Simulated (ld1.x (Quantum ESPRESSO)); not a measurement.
copper (Cu): ultrasoft pseudisation with LDA (PZ), fully relativistic reference atom.

ld1.x (Quantum ESPRESSO) 7.5 input, shortened:

```
&input
   title='Cu', zed=29., rel=2, dft='PZ', iswitch=3,
   config='[Ar] 3d10 4s1 4p0', rel_dist='average'
 /
 &inputp
   pseudotype=3, tm=.true., lloc=-1, rcloc=1.60,
   nlcc=.true.,
   which_augfun='PSQ', rmatch_augfun_nc=.true.
 /
6
4S  1  0   1.00   0.00  1.85  2.45  0.0
4S  1  0   0.00   1.50  1.85  2.45  0.0
4P  2  1   0.00   0.00  2.50  2.95  0.0
4P  2  1   0.00   0.60  2.50  2.95  0.0
3D  3  2  10.00   0.00  1.35  1.70  0.0
3D  3  2   0.00   3.35  1.35  1.70  0.0
 &test
   configts(1)='3d10 4s1 4p0'
 /
```

Open shells are filled in proportion to 2j + 1 (rel_dist='average').

All-electron outer shells of the reference configuration (LDA (PZ), scalar-relativistic, ld1.x):

```tsv
shell	level (eV)	outermost node (bohr)	outermost maximum (bohr)
3s	-114.15	0.29	0.61
3p	-72.03	0.26	0.62
3d	-5.32	–	0.60
4s	-4.87	0.89	2.24
4p	-0.79	0.98	3.52
```

Calculated quality:

```
Cutoffs needed                            : 40 Ry and 60 Ry (the cutoffs (Ry, on a coarse ladder) from which the occupation-weighted sum of valence levels, in a spherical-Bessel basis at the reference potential, stays within 10 and 1 mRy of its value at 400 Ry)
Ghost test                                : no extra level below or beside the all-electron valence levels (s, p1/2, p3/2, d3/2, d5/2, f tested) (spherical-Bessel basis up to 400 Ry, 20 bohr box)
Largest excitation error                  : -342 meV (all-electron minus pseudo) for 3d8 4s0 4p0, out of 7 test configurations
Lowest eigenvalue of the overlap operator : 0.35 (s channel)
Density cutoff estimated by the generator : 223 Ry
```

Generation and tests took about 1.6 s on one core of a shared server CPU.
